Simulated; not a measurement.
Ionisation ladder of chromium, from Cr I to Cr XXII. Each ion is in the ground configuration listed by NIST, and IE = E(next ion) - E(this ion). Method: Dirac Kohn-Sham, PBE, spin-unpolarised, spherical densities, point nucleus; open shells are shared between the two j in proportion to 2j + 1; computed with a radial shooting solver on a logarithmic mesh with Libxc functionals.

Cr I: configuration [Ar] 3d5 4s1; E (hartree) -1050.54318; IE, Delta-SCF (eV) 6.901; -e(HOMO) (eV) 2.883; HOMO 3d5/2; <r> HOMO (bohr) 1.52; IE, NIST (eV) 6.767; kind exp.; error (eV) +0.135
Cr II: configuration [Ar] 3d5; E (hartree) -1050.28956; IE, Delta-SCF (eV) 16.052; -e(HOMO) (eV) 9.843; HOMO 3d5/2; <r> HOMO (bohr) 1.42; IE, NIST (eV) 16.486; kind exp.; error (eV) -0.434
Cr III: configuration [Ar] 3d4; E (hartree) -1049.69965; IE, Delta-SCF (eV) 30.748; -e(HOMO) (eV) 22.818; HOMO 3d5/2; <r> HOMO (bohr) 1.23; IE, NIST (eV) 30.96; kind exp.; error (eV) -0.211
Cr IV: configuration [Ar] 3d3; E (hartree) -1048.56969; IE, Delta-SCF (eV) 48.359; -e(HOMO) (eV) 39.075; HOMO 3d5/2; <r> HOMO (bohr) 1.11; IE, NIST (eV) 49.16; kind semi-emp.; error (eV) -0.801
Cr V: configuration [Ar] 3d2; E (hartree) -1046.79253; IE, Delta-SCF (eV) 68.377; -e(HOMO) (eV) 57.946; HOMO 3d5/2; <r> HOMO (bohr) 1.02; IE, NIST (eV) 69.46; kind semi-emp.; error (eV) -1.083
Cr VI: configuration [Ar] 3d1; E (hartree) -1044.27973; IE, Delta-SCF (eV) 90.506; -e(HOMO) (eV) 79.050; HOMO 3d5/2; <r> HOMO (bohr) 0.955; IE, NIST (eV) 90.635; kind exp.; error (eV) -0.129
Cr VII: configuration [Ar]; E (hartree) -1040.95371; IE, Delta-SCF (eV) 161.03; -e(HOMO) (eV) 148.19; HOMO 3p3/2; <r> HOMO (bohr) 0.874; IE, NIST (eV) 160.3; kind semi-emp.; error (eV) +0.7
Cr VIII: configuration [Ne] 3s2 3p5; E (hartree) -1035.03593; IE, Delta-SCF (eV) 186.49; -e(HOMO) (eV) 173.17; HOMO 3p3/2; <r> HOMO (bohr) 0.852; IE, NIST (eV) 184.8; kind semi-emp.; error (eV) +1.7
Cr IX: configuration [Ne] 3s2 3p4; E (hartree) -1028.18239; IE, Delta-SCF (eV) 212.84; -e(HOMO) (eV) 199.06; HOMO 3p3/2; <r> HOMO (bohr) 0.832; IE, NIST (eV) 209.5; kind semi-emp.; error (eV) +3.3
Cr X: configuration [Ne] 3s2 3p3; E (hartree) -1020.36061; IE, Delta-SCF (eV) 240.00; -e(HOMO) (eV) 225.80; HOMO 3p3/2; <r> HOMO (bohr) 0.813; IE, NIST (eV) 244.5; kind semi-emp.; error (eV) -4.5
Cr XI: configuration [Ne] 3s2 3p2; E (hartree) -1011.54072; IE, Delta-SCF (eV) 267.89; -e(HOMO) (eV) 253.31; HOMO 3p3/2; <r> HOMO (bohr) 0.795; IE, NIST (eV) 270.8; kind semi-emp.; error (eV) -2.9
Cr XII: configuration [Ne] 3s2 3p1; E (hartree) -1001.69611; IE, Delta-SCF (eV) 296.37; -e(HOMO) (eV) 281.49; HOMO 3p3/2; <r> HOMO (bohr) 0.778; IE, NIST (eV) 297; kind semi-emp.; error (eV) -0.3
Cr XIII: configuration [Ne] 3s2; E (hartree) -990.80467; IE, Delta-SCF (eV) 355.75; -e(HOMO) (eV) 341.42; HOMO 3s1/2; <r> HOMO (bohr) 0.762; IE, NIST (eV) 354.7; kind semi-emp.; error (eV) +1.1
Cr XIV: configuration [Ne] 3s1; E (hartree) -977.73099; IE, Delta-SCF (eV) 384.61; -e(HOMO) (eV) 370.10; HOMO 3s1/2; <r> HOMO (bohr) 0.750; IE, NIST (eV) 384.16; kind semi-emp.; error (eV) +0.4
Cr XV: configuration [Ne]; E (hartree) -963.59691; IE, Delta-SCF (eV) 1016.1; -e(HOMO) (eV) 969.23; HOMO 2p3/2; <r> HOMO (bohr) 0.255; IE, NIST (eV) 1011.6; kind semi-emp.; error (eV) +4.5
Cr XVI: configuration [He] 2s2 2p5; E (hartree) -926.25610; IE, Delta-SCF (eV) 1105.6; -e(HOMO) (eV) 1057.3; HOMO 2p3/2; <r> HOMO (bohr) 0.250; IE, NIST (eV) 1097; kind semi-emp.; error (eV) +8.4
Cr XVII: configuration [He] 2s2 2p4; E (hartree) -885.62715; IE, Delta-SCF (eV) 1197.6; -e(HOMO) (eV) 1147.9; HOMO 2p3/2; <r> HOMO (bohr) 0.245; IE, NIST (eV) 1188; kind semi-emp.; error (eV) +9.6
Cr XVIII: configuration [He] 2s2 2p3; E (hartree) -841.61774; IE, Delta-SCF (eV) 1291.9; -e(HOMO) (eV) 1240.9; HOMO 2p3/2; <r> HOMO (bohr) 0.240; IE, NIST (eV) 1295; kind semi-emp.; error (eV) -2.9
Cr XIX: configuration [He] 2s2 2p2; E (hartree) -794.14190; IE, Delta-SCF (eV) 1388.3; -e(HOMO) (eV) 1336.2; HOMO 2p3/2; <r> HOMO (bohr) 0.235; IE, NIST (eV) 1395; kind semi-emp.; error (eV) -6.2
Cr XX: configuration [He] 2s2 2p1; E (hartree) -743.12261; IE, Delta-SCF (eV) 1486.5; -e(HOMO) (eV) 1433.4; HOMO 2p3/2; <r> HOMO (bohr) 0.231; IE, NIST (eV) 1495; kind semi-emp.; error (eV) -8.6
Cr XXI: configuration [He] 2s2; E (hartree) -688.49603; IE, Delta-SCF (eV) 1637.2; -e(HOMO) (eV) 1595.7; HOMO 2s1/2; <r> HOMO (bohr) 0.264; IE, NIST (eV) 1634.1; kind semi-emp.; error (eV) +3.1
Cr XXII: configuration [He] 2s1; E (hartree) -628.32900; IE, Delta-SCF (eV) 1718.2; -e(HOMO) (eV) 1678.4; HOMO 2s1/2; <r> HOMO (bohr) 0.261; IE, NIST (eV) 1721.2; kind theory; error (eV) -3.0

Reference values: NIST Atomic Spectra Database (exp. = measured, semi-emp. = semi-empirical, theory = theoretical value adopted there). Errors are taken from the NIST values before rounding. The ionisation energy per charge of the ion left behind rises most, in proportion, at Cr XV ([Ne]), from 27.472 to 67.740 eV. Against the entries that are not theoretical the mean signed error is -0.2 % and the largest -2.6 %. Spin polarisation and multiplet splitting are left out, so open shells lie too high by an amount that depends on their filling.

Beside tabulated values, note that spin-unpolarised runs miss the spin-polarisation part of the exchange energy of open shells.

Timing: 23 timed runs behind this took 0.04 to 0.15 s of wall time each (median 0.09 s), on one thread (processor not recorded).
